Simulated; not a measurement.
The numbers below are computed, except where a source is named.
Question: Species: the berkelium ion Bk17+. Configuration: [Hg] (the NIST ground configuration). Level of theory: Dirac Kohn-Sham, BLYP, spin-unpolarised, spherical densities, finite nucleus; Fermi nuclear charge, rms radius 5.82 fm (estimated from 0.836 A^(1/3) + 0.57 fm) (a radial shooting solver on a logarithmic mesh with Libxc functionals).

Spin-orbit splittings of the eigenvalues, e(l+1/2) - e(l-1/2), with zeta = 2 splitting/(2l+1) and mean radii in bohr:

| shell | occ. | splitting (eV) | zeta (eV) | <r> j=l-1/2 | <r> j=l+1/2 |
|---|---|---|---|---|---|
| 2p | 6 | 4997 | 3331 | 0.04176 | 0.05270 |
| 3p | 6 | 1168 | 778.4 | 0.1270 | 0.1466 |
| 3d | 10 | 229.4 | 91.76 | 0.1260 | 0.1317 |
| 4p | 6 | 313.6 | 209.1 | 0.2905 | 0.3282 |
| 4d | 10 | 56.69 | 22.68 | 0.3225 | 0.3335 |
| 4f | 14 | 15.51 | 4.432 | 0.3172 | 0.3224 |
| 5p | 6 | 83.18 | 55.45 | 0.6102 | 0.6810 |
| 5d | 10 | 13.47 | 5.386 | 0.7301 | 0.7509 |
| 6p | 0 | ? | ? | 1.164 | 1.271 |

Estimate the 6p splitting.

Answer: 26.40 eV (zeta = 17.60 eV).

Cost: the run behind this took 0.18 s of wall time on one thread (processor not recorded).
